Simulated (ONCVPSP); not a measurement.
## How hard is this Np (Z = 93) ONCV potential?

* Element: Np
* Generator: ONCVPSP 4.0.1
* Type: optimised norm-conserving Vanderbilt (ONCV)
* Functional: PBE
* Relativity: scalar-relativistic
* Frozen core: [Xe] 4f14 5d10
* Valence charge: 15
* Reference configuration: 5f4 6s2 6p6 6d1 7s1 (charge +1)
* Partial waves: 6s+7s: rc 2.30 bohr, ncon 4, nbas 7, qcut 5.6 1/bohr, 2 projectors; 6p: rc 2.20 bohr, ncon 5, nbas 9, qcut 6.1 1/bohr, 2 projectors, debl 3 Ha; 6d: rc 3.95 bohr, ncon 3, nbas 7, qcut 4.7 1/bohr, 3 projectors, debl 1.8 Ha; 5f: rc 1.10 bohr, ncon 4, nbas 8, qcut 8.9 1/bohr, local
* Local potential: the f channel
* Core correction: polynomial model core, fcfact 0.4

For each optimised wave give the share of its norm inside rc, the residual kinetic energy above qcut (Ha) and the cutoffs (Ha) for errors of 10, 1, 0.1 and 0.01 mHa per electron.

| wave | norm inside rc | residual KE | 10 mHa | 1 mHa | 0.1 mHa | 0.01 mHa |
| --- | --- | --- | --- | --- | --- | --- |
| 6s | 0.956 | 1.3e-06 | 8.2 | 10.7 | 12.8 | 14.2 |
| 7s | 0.092 | 3.3e-06 | 7.1 | 10.4 | 12.9 | 14.7 |
| 6p | 0.790 | 1.9e-05 | 10.6 | 14.1 | 16.7 | 24.8 |
| p projector 2 | 0.131 | 1.0e-04 | 11.6 | 15.7 | 19.2 | 38.1 |
| 6d | 0.830 | 1.3e-10 | 3.6 | 5.0 | 6.3 | 7.3 |
| d projector 2 | 0.237 | 4.3e-08 | 4.8 | 6.2 | 7.0 | 7.9 |
| d projector 3 | 0.186 | 3.0e-06 | 5.9 | 8.2 | 9.4 | 11.2 |
| 5f | 0.383 | 2.7e-02 | 49.6 | 196.8 | 228.4 | 299.5 |

The occupied waves need 197 Ha and 228 Ha for 1 and 0.1 mHa. Note: ghosts flagged at negative energy: s at -26.8 eV; GHOST(+) flagged for p at 34.8 eV, d at 122.8 eV. A true bound ghost makes a file unfit for plane-wave use.

The ONCVPSP run behind this took 7.7 s of wall time on one thread (processor not recorded).
